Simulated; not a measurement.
Input (r2SCAN/def2-TZVPD):

Input:
```yaml
crystal:
  periodic: [false, false, false]
  atoms:
    - {symbol: C, position_ang: [2.32392547, -0.13072028, 0.28627980]}
    - {symbol: C, position_ang: [0.98496526, -0.32276563, 0.21932476]}
    - {symbol: C, position_ang: [0.06429421, 0.65095086, -0.23198067]}
    - {symbol: C, position_ang: [-1.33674077, 0.49584399, -0.31884094]}
    - {symbol: C, position_ang: [-2.06812010, -0.60432030, 0.00935337]}
    - {symbol: H, position_ang: [2.99016038, -0.90565843, 0.63863426]}
    - {symbol: H, position_ang: [2.77196921, 0.80948181, -0.01235026]}
    - {symbol: H, position_ang: [0.59193334, -1.28493173, 0.53164738]}
    - {symbol: H, position_ang: [0.47594588, 1.60623471, -0.53987106]}
    - {symbol: H, position_ang: [-1.88135917, 1.35824258, -0.69077543]}
    - {symbol: H, position_ang: [-3.14333062, -0.60644307, -0.10015546]}
    - {symbol: H, position_ang: [-1.61526338, -1.51085775, 0.38805268]}
basis:
  gaussian:
    orbitals: def2-TZVPD
hamiltonian:
  xc: {name: r2SCAN}
magnetization: {spin_polarized: true, initial_magnetization: 1}
output: {forces: true}
```

Output:

```
Functional definition: r2SCAN
integrals: 0.15 GiB planned
1227 factors; their error is unknown
mean field: 1.65 GiB planned
mean field evaluation 1: about -5284.3072 eV, gradient 4.8e1 eV
mean field evaluation 2: about -5277.9327 eV, gradient 5.8e1 eV
mean field evaluation 4: about -5295.6669 eV, gradient 7.0e0 eV
mean field evaluation 8: about -5295.9395 eV, gradient 2.6e-1 eV
mean field evaluation 16: about -5295.8858 eV, gradient 2.0e-3 eV
mean field -5295.88582872 eV, -194.6202145252 hartree, gradient 5.3e-5 eV, S^2 0.824132; 0 other end points of the search recorded, 0 dependent functions left out
the calculation of the forces begins
reference -5295.88584490 eV, -194.6202151198 hartree; 19, 18 occupied and 229, 230 virtual orbitals, 1227 factors
Total energy: -5295.88584490 eV, -194.6202151198 hartree
Atom 0 at     2.323925    -0.130720     0.286280 Å, force     0.145315     0.026911     0.005042 eV/Å
Atom 1 at     0.984965    -0.322766     0.219325 Å, force    -0.198634     0.050584    -0.038914 eV/Å
Atom 2 at     0.064294     0.650951    -0.231981 Å, force     0.002867    -0.090958     0.033630 eV/Å
Atom 3 at    -1.336741     0.495844    -0.318841 Å, force     0.118434     0.095801    -0.022963 eV/Å
Atom 4 at    -2.068120    -0.604320     0.009353 Å, force    -0.055912    -0.108276     0.033948 eV/Å
Atom 5 at     2.990160    -0.905658     0.638634 Å, force     0.029978    -0.044572     0.019410 eV/Å
Atom 6 at     2.771969     0.809482    -0.012350 Å, force     0.013106     0.058936    -0.020256 eV/Å
Atom 7 at     0.591933    -1.284932     0.531647 Å, force    -0.034326    -0.071971     0.022857 eV/Å
Atom 8 at     0.475946     1.606235    -0.539871 Å, force     0.039022     0.068320    -0.021037 eV/Å
Atom 9 at    -1.881359     1.358243    -0.690775 Å, force    -0.034683     0.058893    -0.025142 eV/Å
Atom 10 at    -3.143331    -0.606443    -0.100155 Å, force    -0.055411     0.007581    -0.008462 eV/Å
Atom 11 at    -1.615263    -1.510858     0.388053 Å, force     0.030245    -0.051248     0.021885 eV/Å
Dipole moment:     0.006730     0.004318    -0.000892 e Å
```

It need not be the lowest isomer of its formula.
